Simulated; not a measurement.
Reactions of `C[CH2][Mg][CH3]`.

Program: an electronic-structure code. Geometries: PBE0-D4/def2-TZVP. ΔE: electronic, gas phase. CCSD(T)/CBS is the MP2 limit (def2-TZVPP, def2-QZVPP) plus CCSD(T) − MP2 in def2-TZVPP, frozen cores. This one scheme is used for every species. Functionals use def2-TZVPP. No spin–orbit coupling; open shells (•) take unrestricted orbitals. For Ge, Mg, Se outer-core shells are correlated without core-valence functions, which leaves a few kJ/mol of doubt a bond. Scalar relativity is left out up to krypton. Each species was taken in one conformer, which may not be the lowest.

| reaction | B2PLYP (kcal/mol) | ωB97X-V (kcal/mol) | CCSD/CBS(def2) (kcal/mol) | PBE-D4 (kcal/mol) |
| --- | --- | --- | --- | --- |
| `C[CH2][Mg][CH3]` + `C[NH][AlH2]` → `CC[N](C)[AlH2]` + `[CH3][MgH]` | 8.3 | 5.2 | 8.8 | 6.5 |
| `C[CH2][Mg][CH3]` + `C[O][Mg][O][SiH3]` → `[CH3][Mg][O][SiH3]` + `C[CH2][Mg][O]C` | -3.7 | -3.4 | -3.2 | -4.2 |
| `C[CH2][Mg][CH3]` → `[CH3]`• + `C[CH2][Mg]`• | 62.3 | 66.6 | 67.9 | 62.0 |
| `C[CH2][Mg][CH3]` + H₂ → `C[CH2][MgH]` + CH₄ | -10.2 | -11.1 | -8.8 | -9.1 |
| `C[CH2][Mg][CH3]` + `COCCCl` → `[CH3][Mg][Cl]` + `CCCCOC` | -64.5 | -65.3 | -65.4 | -61.0 |
| `C[CH2][Mg][CH3]` + `N[BH][GeH3]` → `C[CH2][Mg][NH2]` + `C[BH][GeH3]` | 17.2 | 16.5 | 16.2 | 18.6 |
| `C[CH2][Mg][CH3]` + `COB(O)F` → `C[CH2][Mg][OH]` + `COB(C)F` | -4.9 | -5.5 | -5.3 | -4.2 |
| `C[CH2][Mg][CH3]` + `NC(O)(O)F` → `COC(N)(O)F` + `[CH3][Mg][CH3]` | 4.8 | 4.1 | 5.5 | 5.3 |
| `C[CH2][Mg][CH3]` + NH₃ → `[CH3][Mg][NH2]` + `CC` | -23.5 | -23.0 | -22.6 | -20.8 |
| `C[CH2][Mg][CH3]` + `C[Se]BF` → `C[CH2][MgH]` + `C[Se]B(C)F` | -4.5 | -6.8 | -4.0 | -5.6 |

**Question.** Give the CCSD(T)/CBS values in the same order. (Estimate.)

**Answer.** The calculation gave: 8.5, -3.3, 69.9, -7.8, -64.2, 17.0, -5.1, 5.3, -22.1, -3.7 kcal/mol.

Largest T1 diagnostic: 0.013, for `N[BH][GeH3]`.

Wall-clock times of runs on species here (2 to 18 atoms): PBE-D4/def2-TZVPP single point (29 runs), 0.1 to 4.6 s each on 2 to 4 threads, plus one NVIDIA H100 GPU for one of the runs; PBE0-D4/def2-TZVP vibrational analysis (26 runs), 0.15 s to 5.4 min each on 2 to 4 threads. They ran on various AMD EPYC, Arm Neoverse and Intel Xeon processors (where recorded). Some hosts and some GPUs were shared, and the program was a development build.
